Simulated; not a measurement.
Gas-phase electronic energies from the program, PBE0-D4/def2-TZVP geometries. CCSD(T)/CBS is the MP2 limit (def2-TZVPP, def2-QZVPP) plus CCSD(T) − MP2 in def2-TZVPP, frozen cores. DFT in def2-TZVPP. For Ge outer-core shells are correlated without core-valence functions, which leaves a few kJ/mol of doubt a bond. Scalar relativity is left out up to krypton. One conformer a species, not always the lowest.

`C#[C][Zn][F]` + `[OH][GeH2][SiH3]` → `C#C[O][GeH2][SiH3]` + `[F][ZnH]`  (substitution at a C–Zn bond)

CCSD(T)/CBS gives +115.0 kJ/mol.

Q: Another level gave +107.9 kJ/mol. Which?
A. PBE0-D4/def2-TZVPP
B. B2PLYP/def2-TZVPP
C. r2SCANh-D4/def2-TZVPP
D. LDA (SPW92)/def2-TZVPP

A: B. B2PLYP 107.9, r2SCANh-D4 97.0, PBE0-D4 91.9, LDA (SPW92) 72.5 kJ/mol.

Largest T1 diagnostic among the species: 0.018.

In def2-TZVPP, CCSD(T) changes the Hartree–Fock value by +3.0 kJ/mol (the triples alone add −1.0 kJ/mol) and MP2 changes it by +6.7 kJ/mol. From BLYP to BHLYP (50 % exact exchange), in def2-TZVPP and without D4, ΔE moves by +7.3 kJ/mol. At CCSD(T), def2-SVP lies −16.7 kJ/mol from the extrapolated value and def2-TZVPP +1.1 kJ/mol.

CCSD(T)/CBS has its own doubt, a few kJ/mol and more with outer-core shells, so smaller differences from it don't rank the levels.

Wall-clock times of runs on species here (3 to 11 atoms): PBE0-D4/def2-TZVPP single point (4 runs), 0.81 to 4.6 s each; CCSD(T)/def2-TZVPP single point (2 runs), 45 s to 5.3 min each. They ran on 2 to 4 threads of AMD EPYC 7R13 or Arm Neoverse V1 (where recorded). Some hosts were shared with other jobs. The program was a development build.
